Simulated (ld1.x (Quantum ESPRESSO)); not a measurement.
# Pseudopotential generation for thorium (Th): TM, LDA (PZ), non-relativistic.

| Property | Result |
| --- | --- |
| Element | thorium |
| Generator | ld1.x (Quantum ESPRESSO) 7.5 |
| Type | norm-conserving Troullier–Martins (Kleinman–Bylander form) |
| Functional | LDA (PZ) |
| Relativity | non-relativistic |
| Frozen core | [Xe] 4f14 5d10 |
| Valence charge | 12 |
| Reference configuration | 5f0 6s2 6p6 6d2 7s2 7p0 |
| Partial waves | 6s (bound): rc 2.45 bohr; 6p (bound): rc 3.20 bohr; 6d (bound): rc 3.75 bohr; 5f (bound, empty): rc 1.40 bohr |
| Local potential | all-electron potential smoothed inside 1.15 bohr (lloc = -1) |
| Core correction | a·sin(br)/r model core inside 0.80 bohr |

Occupied shells without a wave of their own: 7s. They enter only through the test configuration that unscreens the potential, and ld1.x also counts them in the model core charge.

Task: Is a potential produced?

Result: No. ld1.x (Quantum ESPRESSO) 7.5 stopped with "run_pseudo: Errors in PS-KS equation": the pseudo-atom solver did not find the valence states with the expected number of nodes, which is the usual sign of a ghost state. Before that it printed "Warning: n=2, l=0 expected 1 nodes, found 3".

Timing: the run behind this lasted 0.99 s of wall time on one thread (processor not recorded).
